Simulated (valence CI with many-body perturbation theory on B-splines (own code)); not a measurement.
**Fr55+: one-electron terms**

Method: configuration interaction combined with many-body perturbation theory (CI+MBPT): four valence electrons over a frozen Dirac-Fock core [Ar] 3d10, a basis of 11 s, 11 p, 10 d, 8 f, 5 g, 2 h functions for each j, with the one-electron correlation potential Σ1, the two-electron term Σ2, the three-electron term Σ3, Breit, model QED; selected CI, second order for the rest, scaled by the run's own slope (own B-spline code, finite nucleus).

The last digits are not significant, and no measured levels were compared; by estimate large intervals hold to a few tenths of a per cent, small ones and those within an open d or f shell to about a per cent. Among the levels kept, up to 430 cm⁻¹ of a level comes from second order outside the variational space, and about a tenth of that is noise between levels of different J, which matters for small intervals.

These are the spectroscopic orbitals of the CI (the correlating ones are not listed), shaped by the core and the other valence electrons. h is the expectation value of the core's Dirac-Fock operator, without the valence repulsion; Σ1 is computed up to l = 3 at one energy for each symmetry, that of its lowest orbital but kept below the first core excitation, so for empty shells it is not the orbital's own correlation shift; Breit and QED include the response of the core, and the two lowest orbitals of each symmetry also the frequency dependence of Breit exchange, which makes a step in that column.

```tsv
Orbital	h (hartree)	Σ1 (cm⁻¹)	Breit (cm⁻¹)	QED (cm⁻¹)	⟨r⟩ (bohr)
4s1/2	-143.75	-16069	28964	22086	0.3133
5s1/2	-86.554	-5920	13066	10252	0.5222
6s1/2	-57.825	-2895	6843	5507	0.7862
7s1/2	-41.355	-1658	4082	3308	1.103
8s1/2	-31.039	-1044	2632	2142	1.473
9s1/2	-24.151	-702	1796	1466	1.897
4p1/2	-138.89	-17432	45337	2225	0.3082
5p1/2	-84.161	-6460	20640	1047	0.5220
6p1/2	-56.491	-3207	10959	574	0.7894
7p1/2	-40.538	-1851	6593	348	1.110
8p1/2	-30.503	-1172	4275	227	1.484
9p1/2	-23.782	-791	2930	156	1.912
4p3/2	-130.02	-14076	24572	3609	0.3310
5p3/2	-79.95	-5606	11414	1713	0.5509
6p3/2	-54.162	-2871	6931	947	0.8245
7p3/2	-39.116	-1685	4210	578	1.151
8p3/2	-29.572	-1079	2749	379	1.532
9p3/2	-23.139	-734	1894	262	1.966
4d3/2	-122.81	-16717	20473	-862	0.3165
5d3/2	-76.472	-6449	9629	-373	0.5433
6d3/2	-52.226	-3286	5299	-198	0.8230
7d3/2	-37.928	-1927	3235	-118	1.156
8d3/2	-28.791	-1234	2121	-76.2	1.543
4d5/2	-120.94	-15405	13084	87.7	0.3226
5d5/2	-75.558	-5944	5908	77.2	0.5508
6d5/2	-51.709	-3032	3270	52.9	0.8319
7d5/2	-37.608	-1780	1978	35.9	1.166
8d5/2	-28.579	-1141	1290	25.1	1.554
4f5/2	-113.38	-15913	9057	-691	0.2895
5f5/2	-72.164	-5197	3843	-326	0.5256
6f5/2	-49.86	-2598	2012	-182	0.8131
7f5/2	-36.484	-1529	1200	-112	1.154
4f7/2	-112.82	-14933	4157	-295	0.2920
5f7/2	-71.858	-4899	1814	-126	0.5286
6f7/2	-49.679	-2464	984	-67.3	0.8167
7f7/2	-36.369	-1455	595	-40.5	1.158
5g7/2	-70.015		472	-86.1	0.4778
6g7/2	-48.65		379	-58.5	0.7691
7g7/2	-35.735		264	-39.6	1.114
5g9/2	-69.884		45.0	4.9	0.4793
6g9/2	-48.572		38.2	-5.2	0.7708
7g9/2	-35.686		24.5	-5.8	1.116
6h9/2	-48.36				0.6912
6h11/2	-48.31				0.6924
```

Among the shells of the start configuration 4s2 4p2, Σ1 is largest in size for 4p1/2, where it is 0.057 % of h.

Lowest root of each symmetry, sizes in configuration state functions:

```tsv
J	Parity	Roots	Reference	Variational	Second order	Change by selected CI (cm⁻¹)	Change by second order (cm⁻¹)
0	even	11	43	20525	50015	-6594	0
1	even	18	88	31997	211544	-5712	-31
2	even	27	127	32000	366255	-6324	-104
3	even	19	108	31995	431046	-7843	-148
4	even	13	91	31992	416983	-12514	-194
5	even	4	52	31995	313329	-6563	-35
0	odd	8	44	22663	67535	-5715	-2
1	odd	21	119	31996	241993	-6429	-51
2	odd	27	157	31990	372544	-5226	-135
3	odd	24	157	31999	473653	-8419	-225
4	odd	16	129	31995	454285	-7225	-193
5	odd	7	87	31984	354413	-9690	-153
6	odd	2	46	26122	263150	-11301	-28
```

The calculation behind this took 2.5 min of wall time on one thread of Arm Neoverse V1. The host was shared with other jobs.
